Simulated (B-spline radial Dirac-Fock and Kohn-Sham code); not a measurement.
# Cross section and asymmetry of the 5p3/2 subshell of Bk³⁺

System: Bk³⁺ in the configuration [Rn] 5f8. The computed 5p3/2 threshold is 286.1 eV; without correlation, outer thresholds are uncertain by 1 to 2 eV. With an open shell the threshold is an average over the terms of the final ion.

These are calculated numbers from an atomic code on a B-spline grid; the model is independent-particle photoionisation in a Dirac-Hartree-Slater potential with a Latter tail, all multipoles, thresholds from Dirac-Fock ΔSCF. Interchannel coupling and autoionising resonances are not included, so magnitudes near threshold are approximate.

Q: How do σ and β run from threshold to 400 eV kinetic energy?

A: The cross section shows no minimum in this range. It is largest at the lowest energy, 0.300 Mb. β ranges from -0.68 (at 21.9 eV) to 0.41.

```csv
kinetic energy (eV),σ (Mb),β
1.5,0.300,-0.58
1.9,0.300,-0.59
2.3,0.299,-0.59
2.9,0.298,-0.60
3.7,0.296,-0.61
4.6,0.295,-0.61
5.7,0.293,-0.62
7.2,0.290,-0.63
9.0,0.288,-0.63
11.2,0.284,-0.64
14.0,0.281,-0.65
17.5,0.275,-0.67
21.9,0.267,-0.68
27.4,0.259,-0.68
34.2,0.251,-0.68
42.8,0.242,-0.67
53.5,0.232,-0.65
66.9,0.221,-0.61
83.7,0.210,-0.56
104.7,0.198,-0.47
130.9,0.184,-0.37
163.6,0.169,-0.25
204.6,0.153,-0.10
255.8,0.138,0.06
319.9,0.122,0.24
400.0,0.105,0.41
```
